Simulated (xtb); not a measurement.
C3H12AsIn, triplet, at the geometry of the source list (GFN-xTB shapes and energies of metal compounds can be far from the true ones) (a higher spin typed on purpose: for a closed-shell molecule this is an excited state); GFN2-xTB with ALPB(hexane) run with xtb.

Input for xtb:
```
$ xtb mol.xyz --gfn 2 --uhf 2 --alpb hexane --json

# file mol.xyz
17

In     0.06800000     0.43760000     0.80770000
C      2.29200000     0.47700000     0.60500000
H      2.70570000    -0.51210000     0.79990000
H      2.74940000     1.18710000     1.29310000
H      2.54790000     0.77200000    -0.41210000
C     -0.95010000    -1.25880000     1.85050000
H     -1.33480000    -1.93960000     1.09290000
H     -1.78440000    -0.91460000     2.46100000
H     -0.25290000    -1.80350000     2.48470000
C     -1.15000000     2.10770000    -0.04720000
H     -1.97940000     2.37910000     0.60560000
H     -1.55730000     1.77670000    -1.00210000
H     -0.53670000     2.99090000    -0.21900000
As    -0.14720000    -1.12860000    -1.99380000
H      0.74230000    -2.21150000    -2.52250000
H     -0.07770000    -0.45570000    -3.32970000
H     -1.33480000    -1.90360000    -2.47380000
```

### Question
Predict the main parts of the log of this xtb run.

### Answer

```
   ID    Z sym.   atoms
    1   49 In     1
    2    6 C      2, 6, 10
    3    1 H      3-5, 7-9, 11-13, 15-17
    4   33 As     14

           -------------------------------------------------
          |                Calculation Setup                |
           -------------------------------------------------

molecular fragmentation (1/2 indicates fragments):
11111111111112222
# atoms in fragment 1/2:    13     4
 fragment masses (1/2) :      159.92       77.95
CMA distance (Bohr)    :   6.140
constraining FC (au)   :  0.0500

           -------------------------------------------------
          |                 G F N 2 - x T B                 |
           -------------------------------------------------

      * Solvation model:               ALPB
        Solvent                        hexane
        Parameter file                 internal GFN2-xTB/ALPB
        Dielectric constant                1.8800E+00
        Reference state                gsolv [1 M gas/solution]
        Free energy shift                  4.8134E-03 Eh       3.0204E+00 kcal/mol
        Temperature                        2.9815E+02 K
        Density                            6.6000E-01 kg/L
        Solvent mass                       8.6180E+01 g/mol
        Interaction kernel             P16
        Born radius scaling (c1)           1.1040E+00
        Born radii integrator          GBOBC
        Born offset                        0.0000E+00 a0       0.0000E+00 AA
        H-bond correction              false
        Ion screening                  false
        Surface tension                    1.0000E-05 Eh       1.5569E+01 dyn/cm
        Grid points                               230 per atom

          ...................................................
          :                      SETUP                      :
          :.................................................:
          :  # basis functions                  44          :
          :  # atomic orbitals                  42          :
          :  # shells                           24          :
          :  # electrons                        32          :
          :  max. iterations                   250          :
          :  Hamiltonian                  GFN2-xTB          :
          :  restarted?                      false          :
          :  GBSA solvation                   true          :
          :  PC potential                    false          :
          :  electronic temp.          300.0000000     K    :
          :  accuracy                    1.0000000          :
          :  -> integral cutoff          0.2500000E+02      :
          :  -> integral neglect         0.1000000E-07      :
          :  -> SCF convergence          0.1000000E-05 Eh   :
          :  -> wf. convergence          0.1000000E-03 e    :
          :  Broyden damping             0.4000000          :
          :  net charge                          0          :
          :  unpaired electrons                  2          :
          ...................................................

 iter      E             dE          RMSdq      gap      omega  full diag
   1    -16.0360904 -0.160361E+02  0.540E+00    0.76       0.0  T
   2    -16.0804570 -0.443666E-01  0.321E+00    1.06       1.0  T
   3    -16.0461021  0.343550E-01  0.203E+00    0.96       1.0  T
   4    -16.0168563  0.292458E-01  0.221E+00    0.89       1.0  T
   5    -16.0778105 -0.609542E-01  0.113E+00    0.93       1.0  T
   6    -16.0832976 -0.548711E-02  0.596E-01    0.93       1.0  T
   7    -16.0688978  0.143998E-01  0.118E+00    0.94       1.0  T
   8    -16.0774457 -0.854787E-02  0.667E-01    0.95       1.0  T
   9    -16.0833770 -0.593133E-02  0.310E-01    0.94       1.0  T
  10    -16.0840102 -0.633226E-03  0.562E-02    0.94       1.0  T
  11    -16.0840344 -0.241940E-04  0.293E-02    0.94       1.0  T
  12    -16.0840411 -0.665444E-05  0.178E-02    0.94       1.4  T
[...]
         :: total energy             -15.903593928203 Eh    ::
[...]
        28                          0.1643775               4.4729
       ...                                ...                  ...
        42                          1.1267893              30.6615
      -------------------------------------------------------------
                  HL-Gap            0.0346830 Eh            0.9438 eV
             Fermi-level           -0.2793319 Eh           -7.6010 eV

     #   Z          covCN         q      C6AA      α(0)
     1  49 In       3.024     0.141   276.460    31.372
     2   6 C        3.618    -0.184    24.652     7.162
     3   1 H        0.925     0.038     2.474     2.460
     4   1 H        0.925     0.039     2.468     2.457
     5   1 H        0.925     0.037     2.485     2.465
     6   6 C        3.617    -0.184    24.652     7.162
     7   1 H        0.925     0.036     2.497     2.471
     8   1 H        0.925     0.039     2.458     2.452
     9   1 H        0.925     0.039     2.457     2.451
    10   6 C        3.617    -0.183    24.643     7.161
    11   1 H        0.925     0.039     2.462     2.454
    12   1 H        0.925     0.036     2.499     2.472
    13   1 H        0.925     0.039     2.457     2.451
    14  33 As       3.405     0.098   211.372    26.642
    15   1 H        0.972    -0.010     3.234     2.810
    16   1 H        0.972    -0.011     3.244     2.815
    17   1 H        0.972    -0.011     3.244     2.815

 Mol. C6AA /au·bohr⁶  :       4261.473954
 Mol. C8AA /au·bohr⁸  :     226227.077252
 Mol. α(0) /au        :        110.071824

Wiberg/Mayer (AO) data.
largest (>0.10) Wiberg bond orders for each atom

 ---------------------------------------------------------------------------
     #   Z sym  total        # sym  WBO       # sym  WBO       # sym  WBO
 ---------------------------------------------------------------------------
     1  49 In   2.222 --     2 C    0.536    10 C    0.534     6 C    0.533
                            14 As   0.194
     2   6 C    3.432 --     4 H    0.952     3 H    0.951     5 H    0.947
                             1 In   0.536
     3   1 H    0.993 --     2 C    0.951
     4   1 H    0.994 --     2 C    0.952
     5   1 H    0.993 --     2 C    0.947
     6   6 C    3.430 --     8 H    0.953     9 H    0.953     7 H    0.944
                             1 In   0.533
     7   1 H    0.994 --     6 C    0.944
     8   1 H    0.993 --     6 C    0.953
     9   1 H    0.993 --     6 C    0.953
    10   6 C    3.429 --    11 H    0.953    13 H    0.953    12 H    0.943
                             1 In   0.534
    11   1 H    0.993 --    10 C    0.953
    12   1 H    0.994 --    10 C    0.943
    13   1 H    0.993 --    10 C    0.953
    14  33 As   3.184 --    16 H    0.967    17 H    0.966    15 H    0.965
                             1 In   0.194
    15   1 H    0.998 --    14 As   0.965
    16   1 H    0.998 --    14 As   0.967
    17   1 H    0.998 --    14 As   0.966
 ---------------------------------------------------------------------------

Topologies differ in total number of bonds
Writing topology from bond orders to xtbtopo.mol

molecular dipole:
                 x           y           z       tot (Debye)
 q only:       -0.024      -0.170      -0.295
   full:       -0.041      -0.277      -0.523       1.508
molecular quadrupole (traceless):
                xx          xy          yy          xz          yz          zz
 q only:       -0.834       0.044      -0.170       0.104       1.037       1.004
  q+dip:       -0.067      -0.037      -0.032      -0.038       0.014       0.099
   full:        0.327      -0.046       0.113      -0.041      -0.437      -0.440

           -------------------------------------------------
          | TOTAL ENERGY              -15.903593928203 Eh   |
          | GRADIENT NORM               0.102647653050 Eh/α |
          | HOMO-LUMO GAP               0.943771643183 eV   |
           -------------------------------------------------

normal termination of xtb
```
